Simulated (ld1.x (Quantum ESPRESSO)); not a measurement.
Configuration tests for Cd (PAW)

ld1.x (Quantum ESPRESSO) 7.5 input, shortened:

```
&input
   title='Cd', zed=48., rel=1, dft='PBESOL', iswitch=3,
   config='[Kr] 4d10 5s1.75 5p0.25'
 /
 &inputp
   pseudotype=3, lpaw=.true., tm=.true., lloc=-1, rcloc=1.05,
   nlcc=.true., new_core_ps=.true., rcore=1.30,
   which_augfun='PSQ', rmatch_augfun_nc=.true.
 /
6
4S  1  0   2.00   0.00  1.15  1.40  0.0
5S  2  0   1.75   0.00  1.15  1.40  0.0
4P  2  1   6.00   0.00  1.45  1.75  0.0
5P  3  1   0.25   0.00  1.45  1.75  0.0
4D  3  2  10.00   0.00  1.40  1.85  0.0
4D  3  2   0.00  -0.35  1.40  1.85  0.0
 &test
   configts(1)='4s2 4p6 4d10 5s1.75 5p0.25'
 /
```

Energies are relative to the spin-unpolarised reference configuration 4s2 4p6 4d10 5s1.75 5p0.25; without spin polarisation the order of configurations can differ from experiment. Not all tests gave a result: test run stopped at test 5 of 7 (negative rho).

Its overlap operator is not positive definite in a basis up to 400 Ry (lowest eigenvalue p -0.35), so the file is unfit for use: the generalised eigenproblem breaks down once the basis is large enough, and its test numbers describe a broken file.

```csv
valence configuration,charge,ΔE all-electron (eV),error AE − PS (meV)
4s2 4p6 4d10 5s2 5p0,0,-1.149,-0.1
4s2 4p6 4d10 5s1 5p0,+1,8.159,+21
4s2 4p6 4d10 5s0 5p0,+2,25.255,+22
4s2 4p6 4d9 5s0 5p0,+3,63.253,+49
```

ld1.x printed “convergence not achieved” for 4 of the counted tests; their residual had stalled under 1e-8, short of the target of 1e-14.

Note: ghost state, extra bound levels that the all-electron valence spectrum of the same l lacks: s at -56.9 eV (p not tested). A true bound ghost makes a file unfit for plane-wave use.

Cost: the calculation behind this took 7.2 s of wall time on one thread (processor not recorded).
